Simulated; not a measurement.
## Nudged elastic band run: H$_{9}$NOSi$_{2}$

Input:

```yaml
crystal:
  periodic: [false, false, false]
  atoms:
    - { symbol: Si, position_ang: [-0.276873, 0.155404, -0.0439] }
    - { symbol: O, position_ang: [-0.348775, -0.212799, 1.575719] }
    - { symbol: Si, position_ang: [-1.379739, -0.306596, 2.861931] }
    - { symbol: H, position_ang: [-2.23982, -1.519562, 2.769352] }
    - { symbol: H, position_ang: [-0.581194, -0.376598, 4.111861] }
    - { symbol: H, position_ang: [-2.2682, 0.888832, 2.92015] }
    - { symbol: H, position_ang: [1.164289, 0.236598, -0.369263] }
    - { symbol: H, position_ang: [-0.992779, 1.438891, -0.261054] }
    - { symbol: "N", position_ang: [-0.993756, -0.983776, -1.114566] }
    - { symbol: H, position_ang: [-0.576001, -1.894559, -1.261116] }
    - { symbol: H, position_ang: [-1.997591, -1.017401, -1.243279] }
    - { symbol: H, position_ang: [1.626141, -2.948634, 1.912762] }
    - { symbol: H, position_ang: [1.247196, -2.310599, 1.870004] }
basis:
  gaussian: { orbitals: "6-31G*" }
hamiltonian:
  xc: b3lyp
  dispersion: d4
neb:
  order_check: false
  images: 7
  f_tol: 0.05
  max_iterations: 60
  final_atoms:
    - { symbol: Si, position_ang: [0.6639176, -0.23331862, -0.32882403] }
    - { symbol: O, position_ang: [-1.22081825, -1.59952401, 1.89024658] }
    - { symbol: Si, position_ang: [-1.63569522, -0.60863758, 3.17754451] }
    - { symbol: H, position_ang: [-1.75962486, -1.38852415, 4.44145918] }
    - { symbol: H, position_ang: [-0.63364446, 0.46901504, 3.39748733] }
    - { symbol: H, position_ang: [-2.94795708, -0.02421939, 2.81922683] }
    - { symbol: H, position_ang: [1.51135159, 0.21092539, -1.46929691] }
    - { symbol: H, position_ang: [0.44282398, 0.90910955, 0.59729829] }
    - { symbol: "N", position_ang: [-0.83401334, -0.79217879, -0.98649295] }
    - { symbol: H, position_ang: [-1.47556159, -1.23516183, -0.33715013] }
    - { symbol: H, position_ang: [-0.82715683, -1.25975921, -1.88453203] }
    - { symbol: H, position_ang: [1.47189175, -1.23760778, 0.44642881] }
    - { symbol: H, position_ang: [-0.37261527, -2.06091761, 1.96520551] }
  initial_path:
    images:
      - { positions_ang: [[-0.276873, 0.155404, -0.0439], [-0.348775, -0.212799, 1.575719], [-1.379739, -0.306596, 2.861931], [-2.23982, -1.519562, 2.769352], [-0.581194, -0.376598, 4.111861], [-2.2682, 0.888832, 2.92015], [1.164289, 0.236598, -0.369263], [-0.992779, 1.438891, -0.261054], [-0.993756, -0.983776, -1.114566], [-0.576001, -1.894559, -1.261116], [-1.997591, -1.017401, -1.243279], [1.626141, -2.948634, 1.912762], [1.247196, -2.310599, 1.870004]] }
      - { positions_ang: [[-0.20573443, 0.12027134, -0.02940568], [-0.25910782, -0.16679818, 1.69269083], [-1.36204163, -0.33969156, 2.89645869], [-2.24108445, -1.45063705, 2.63210559], [-0.64920069, -0.58407403, 4.12274632], [-2.1952888, 0.86074885, 3.05429313], [1.2191751, 0.17930004, -0.39542135], [-0.91082071, 1.38549568, -0.30715488], [-0.96268737, -1.09922144, -0.99158226], [-0.7849355, -1.93823171, -0.93553771], [-1.70783304, -1.18132324, -1.34680911], [1.38037669, -2.59687721, 1.56832721], [1.06208066, -2.0397605, 1.76789023]] }
      - { positions_ang: [[-0.13459586, 0.08513868, -0.01491137], [-0.16944065, -0.12079736, 1.80966265], [-1.34434426, -0.37278712, 2.93098639], [-2.24234891, -1.3817121, 2.49485919], [-0.71720738, -0.79155005, 4.13363164], [-2.12237759, 0.83266571, 3.18843625], [1.27406119, 0.12200208, -0.4215797], [-0.82886242, 1.33210037, -0.35325577], [-0.93161874, -1.21466689, -0.86859852], [-0.99387001, -1.98190442, -0.60995941], [-1.41807508, -1.34524547, -1.45033923], [1.13461238, -2.24512043, 1.22389242], [0.87696533, -1.76892199, 1.66577645]] }
      - { positions_ang: [[-0.06345729, 0.05000602, -0.00041705], [-0.07977347, -0.07479654, 1.92663448], [-1.32664689, -0.40588268, 2.96551408], [-2.24361336, -1.31278715, 2.35761278], [-0.78521407, -0.99902608, 4.14451695], [-2.04946639, 0.80458256, 3.32257938], [1.32894729, 0.06470411, -0.44773805], [-0.74690413, 1.27870505, -0.39935665], [-0.90055011, -1.33011233, -0.74561479], [-1.20280451, -2.02557713, -0.28438112], [-1.12831713, -1.50916771, -1.55386934], [0.88884808, -1.89336364, 0.87945763], [0.69184999, -1.49808349, 1.56366268]] }
      - { positions_ang: [[0.00768127, 0.01487336, 0.01407727], [0.0098937, -0.02879572, 2.04360631], [-1.30894952, -0.43897823, 3.00004177], [-2.24487781, -1.24386219, 2.22036637], [-0.85322076, -1.2065021, 4.15540227], [-1.97655519, 0.77649941, 3.45672251], [1.38383338, 0.00740615, -0.47389639], [-0.66494584, 1.22530973, -0.44545753], [-0.86948148, -1.44555777, -0.62263105], [-1.41173901, -2.06924985, 0.04119717], [-0.83855917, -1.67308995, -1.65739946], [0.64308377, -1.54160685, 0.53502284], [0.50673466, -1.22724499, 1.46154891]] }
      - { positions_ang: [[0.17174036, -0.04717464, -0.07164805], [-0.29778429, -0.42147779, 2.00526638], [-1.39063595, -0.48139307, 3.04441746], [-2.12356458, -1.28002768, 2.77563958], [-0.79832668, -0.78762282, 3.96592354], [-2.21940566, 0.57631971, 3.29734859], [1.41571293, 0.05828596, -0.72274652], [-0.38800339, 1.14625969, -0.18476858], [-0.86061444, -1.28221303, -0.71359652], [-1.42769466, -1.86072784, -0.05338965], [-0.83570859, -1.56975727, -1.7141826], [0.85028576, -1.46560708, 0.51287434], [0.28689718, -1.43566314, 1.58746306]] }
      - { positions_ang: [[0.33579944, -0.10922263, -0.15737338], [-0.60546227, -0.81415986, 1.96692644], [-1.47232237, -0.52380791, 3.08879314], [-2.00225134, -1.31619317, 3.33091278], [-0.74343261, -0.36874353, 3.7764448], [-2.46225614, 0.37614001, 3.13797467], [1.44759248, 0.10916577, -0.97159665], [-0.11106093, 1.06720964, 0.07592038], [-0.85174741, -1.11886828, -0.804562], [-1.4436503, -1.65220584, -0.14797648], [-0.832858, -1.46642458, -1.77096574], [1.05748776, -1.38960731, 0.49072583], [0.06705969, -1.6440813, 1.71337721]] }
      - { positions_ang: [[0.49985852, -0.17127063, -0.2430987], [-0.91314026, -1.20684194, 1.92858651], [-1.5540088, -0.56622274, 3.13316882], [-1.8809381, -1.35235866, 3.88618598], [-0.68853853, 0.05013575, 3.58696607], [-2.70510661, 0.17596031, 2.97860075], [1.47947203, 0.16004558, -1.22044678], [0.16588152, 0.9881596, 0.33660934], [-0.84288038, -0.95552354, -0.89552747], [-1.45960595, -1.44368383, -0.24256331], [-0.83000742, -1.3630919, -1.82774889], [1.26468975, -1.31360755, 0.46857732], [-0.15277779, -1.85249946, 1.83929136]] }
      - { positions_ang: [[0.6639176, -0.23331862, -0.32882403], [-1.22081825, -1.59952401, 1.89024658], [-1.63569522, -0.60863758, 3.17754451], [-1.75962486, -1.38852415, 4.44145918], [-0.63364446, 0.46901504, 3.39748733], [-2.94795708, -0.02421939, 2.81922683], [1.51135159, 0.21092539, -1.46929691], [0.44282398, 0.90910955, 0.59729829], [-0.83401334, -0.79217879, -0.98649295], [-1.47556159, -1.23516183, -0.33715013], [-0.82715683, -1.25975921, -1.88453203], [1.47189175, -1.23760778, 0.44642881], [-0.37261527, -2.06091761, 1.96520551]] }
```

Command:

```bash
$ dft run input.yaml --threads 2 --pin off --max-ram 3072MiB --backend cpu --events-out ev --progress --plain --runs-dir out
```

Output, in part (warnings, iteration lines, the closing report on the highest movable image, with atoms numbered from 0):

```
NEB end point (image 0): max|allowed force component| = 1.651e-2 eV/Å (the criterion of neb.relax_end_points is 1.000e-2)
NEB end point (image 8): max|allowed force component| = 2.583e-2 eV/Å (the criterion of neb.relax_end_points is 1.000e-2)
NEB iter   1: max|band force component| = 2.603e1 eV/Å  barrier→ = 15.6070 eV  barrier← = 14.5829 eV  Δτ_max = 0.2000 Å  (219 SCF iters)
NEB iter   2: max|band force component| = 9.354e0 eV/Å  barrier→ = 5.4883 eV  barrier← = 4.4643 eV  Δτ_max = 0.1987 Å  (197 SCF iters)
NEB iter   3: max|band force component| = 4.503e0 eV/Å  barrier→ = 3.2636 eV  barrier← = 2.2395 eV  Δτ_max = 0.2000 Å  (189 SCF iters)
NEB iter   4: max|band force component| = 1.954e0 eV/Å  barrier→ = 2.7884 eV  barrier← = 1.7644 eV  Δτ_max = 0.1999 Å  (185 SCF iters)
NEB iter   5: max|band force component| = 2.455e0 eV/Å  barrier→ = 2.2314 eV  barrier← = 1.2074 eV  Δτ_max = 0.1001 Å  (182 SCF iters)
NEB iter   6: max|band force component| = 8.780e-1 eV/Å  barrier→ = 1.9601 eV  barrier← = 0.9361 eV  Δτ_max = 0.2000 Å  (183 SCF iters)
NEB iter   7: max|band force component| = 1.578e0 eV/Å  barrier→ = 1.9507 eV  barrier← = 0.9267 eV  Δτ_max = 0.1006 Å  (181 SCF iters)
NEB iter   8: max|band force component| = 5.928e-1 eV/Å  barrier→ = 1.9846 eV  barrier← = 0.9606 eV  Δτ_max = 0.1983 Å  (170 SCF iters)
NEB iter   9: max|band force component| = 1.037e0 eV/Å  barrier→ = 2.0029 eV  barrier← = 0.9789 eV  CI = image 4  Δτ_max = 0.2000 Å  (176 SCF iters)
NEB iter  10: max|band force component| = 1.454e0 eV/Å  barrier→ = 2.1665 eV  barrier← = 1.1424 eV  CI = image 4  Δτ_max = 0.2000 Å  (173 SCF iters)
NEB iter  11: max|band force component| = 1.359e0 eV/Å  barrier→ = 2.4899 eV  barrier← = 1.4659 eV  CI = image 4  Δτ_max = 0.2000 Å  (172 SCF iters)
NEB iter  12: max|band force component| = 5.802e-1 eV/Å  barrier→ = 2.6532 eV  barrier← = 1.6292 eV  CI = image 4  Δτ_max = 0.1974 Å  (172 SCF iters)
NEB iter  13: max|band force component| = 2.968e-1 eV/Å  barrier→ = 2.6338 eV  barrier← = 1.6098 eV  CI = image 4  Δτ_max = 0.1013 Å  (168 SCF iters)
NEB iter  14: max|band force component| = 2.051e-1 eV/Å  barrier→ = 2.6212 eV  barrier← = 1.5972 eV  CI = image 4  Δτ_max = 0.1138 Å  (170 SCF iters)
NEB iter  15: max|band force component| = 2.084e-1 eV/Å  barrier→ = 2.6155 eV  barrier← = 1.5915 eV  CI = image 4  Δτ_max = 0.0571 Å  (169 SCF iters)
NEB iter  16: max|band force component| = 1.580e-1 eV/Å  barrier→ = 2.6072 eV  barrier← = 1.5832 eV  CI = image 4  Δτ_max = 0.0571 Å  (169 SCF iters)
NEB iter  17: max|band force component| = 2.102e-1 eV/Å  barrier→ = 2.6026 eV  barrier← = 1.5786 eV  CI = image 4  Δτ_max = 0.0285 Å  (168 SCF iters)
NEB iter  18: max|band force component| = 1.919e-1 eV/Å  barrier→ = 2.5998 eV  barrier← = 1.5758 eV  CI = image 4  Δτ_max = 0.0285 Å  (169 SCF iters)
NEB iter  19: max|band force component| = 9.885e-2 eV/Å  barrier→ = 2.5976 eV  barrier← = 1.5735 eV  CI = image 4  Δτ_max = 0.0574 Å  (168 SCF iters)
NEB iter  20: max|band force component| = 1.073e-1 eV/Å  barrier→ = 2.5943 eV  barrier← = 1.5703 eV  CI = image 4  Δτ_max = 0.0570 Å  (160 SCF iters)
NEB iter  21: max|band force component| = 8.282e-2 eV/Å  barrier→ = 2.5912 eV  barrier← = 1.5672 eV  CI = image 4  Δτ_max = 0.0570 Å  (162 SCF iters)
NEB iter  22: max|band force component| = 8.051e-2 eV/Å  barrier→ = 2.5883 eV  barrier← = 1.5643 eV  CI = image 4  Δτ_max = 0.0570 Å  (162 SCF iters)
NEB iter  23: max|band force component| = 7.518e-2 eV/Å  barrier→ = 2.5856 eV  barrier← = 1.5616 eV  CI = image 4  Δτ_max = 0.0570 Å  (168 SCF iters)
NEB iter  24: max|band force component| = 7.720e-2 eV/Å  barrier→ = 2.5838 eV  barrier← = 1.5598 eV  CI = image 4  Δτ_max = 0.0286 Å  (167 SCF iters)
NEB iter  25: max|band force component| = 8.496e-2 eV/Å  barrier→ = 2.5831 eV  barrier← = 1.5591 eV  CI = image 4  Δτ_max = 0.0143 Å  (169 SCF iters)
NEB iter  26: max|band force component| = 7.429e-2 eV/Å  barrier→ = 2.5828 eV  barrier← = 1.5587 eV  CI = image 4  Δτ_max = 0.0143 Å  (160 SCF iters)
NEB iter  27: max|band force component| = 6.033e-2 eV/Å  barrier→ = 2.5825 eV  barrier← = 1.5584 eV  CI = image 4  Δτ_max = 0.0143 Å  (162 SCF iters)
NEB iter  28: max|band force component| = 5.706e-2 eV/Å  barrier→ = 2.5822 eV  barrier← = 1.5582 eV  CI = image 4  Δτ_max = 0.0286 Å  (157 SCF iters)
NEB iter  29: max|band force component| = 5.540e-2 eV/Å  barrier→ = 2.5820 eV  barrier← = 1.5580 eV  CI = image 4  Δτ_max = 0.0569 Å  (167 SCF iters)
NEB iter  30: max|band force component| = 6.268e-2 eV/Å  barrier→ = 2.5818 eV  barrier← = 1.5578 eV  CI = image 4  Δτ_max = 0.0569 Å  (162 SCF iters)
NEB iter  31: max|band force component| = 5.467e-2 eV/Å  barrier→ = 2.5817 eV  barrier← = 1.5577 eV  CI = image 4  Δτ_max = 0.0560 Å  (160 SCF iters)
NEB iter  32: max|band force component| = 7.152e-2 eV/Å  barrier→ = 2.5817 eV  barrier← = 1.5576 eV  CI = image 4  Δτ_max = 0.0285 Å  (164 SCF iters)
NEB iter  33: max|band force component| = 3.122e-2 eV/Å  barrier→ = 2.5816 eV  barrier← = 1.5576 eV  CI = image 4  Δτ_max = 0.0000 Å  (334 SCF iters)
Total energy: -19438.89460466 eV, -714.3662005651 hartree
Atom 0 at     0.068950    -0.305300    -0.010623 Å, force     0.001498    -0.004354     0.000465 eV/Å
Atom 1 at    -0.448871    -1.060275     1.735993 Å, force     0.007136    -0.001577     0.002641 eV/Å
Atom 2 at    -1.434350    -0.565862     2.989769 Å, force    -0.000308     0.004854    -0.002033 eV/Å
Atom 3 at    -2.772864    -1.202159     2.854376 Å, force     0.000944    -0.001507     0.000731 eV/Å
Atom 4 at    -0.826420    -0.984056     4.279983 Å, force    -0.002571    -0.002704    -0.000608 eV/Å
Atom 5 at    -1.610130     0.912629     2.992602 Å, force     0.001148     0.000890     0.001038 eV/Å
Atom 6 at     1.025900    -0.063151    -1.140816 Å, force    -0.002348     0.003555    -0.000710 eV/Å
Atom 7 at    -0.305407     1.060705     0.434830 Å, force     0.001427     0.000719    -0.003200 eV/Å
Atom 8 at    -1.005470    -1.379217    -0.795786 Å, force    -0.001380    -0.000355    -0.000262 eV/Å
Atom 9 at    -1.699827    -1.934202    -0.317119 Å, force    -0.000150     0.000284    -0.000157 eV/Å
Atom 10 at    -0.896103    -1.608011    -1.773553 Å, force     0.000372    -0.000082     0.000041 eV/Å
Atom 11 at     1.488253    -0.747839     0.904202 Å, force    -0.000907     0.001803     0.001362 eV/Å
Atom 12 at     0.799236    -0.974061     1.574743 Å, force    -0.004861    -0.001526     0.000692 eV/Å
Dipole moment:    -0.159403    -0.160837    -0.033569 e Å
```

It converged. Neighbouring images differ by up to 2.3 eV, so the band resolves the path poorly. A vibrational analysis at the climbing image gives one clearly imaginary mode, 1392i cm⁻¹: a first-order saddle point. The orbitals stay closed-shell, which can raise the energy where a bond breaks towards radicals; this wasn't checked here.

Final band (atoms are numbered from 1 in the order of the input):

```tsv
image	path coordinate (Å)	energy (eV)	Si1–O2 (Å)	H12–H13 (Å)	Si1–H12 (Å)
0	0.00	0.00	1.66	0.74	4.13
1	1.76	0.00	1.66	0.74	4.15
2	3.52	0.09	1.65	0.74	3.78
3	5.27	0.26	1.67	0.74	3.05
4	7.03	2.58	1.97	0.99	1.75
5	8.43	1.07	2.88	2.01	1.51
6	9.84	1.04	3.32	2.28	1.51
7	11.24	1.03	3.17	2.77	1.50
8	12.64	1.02	3.22	2.53	1.50
```

Run time: 7.5 min on 2 threads of Arm Neoverse V2, on a shared host, peak memory 0.19 GiB.
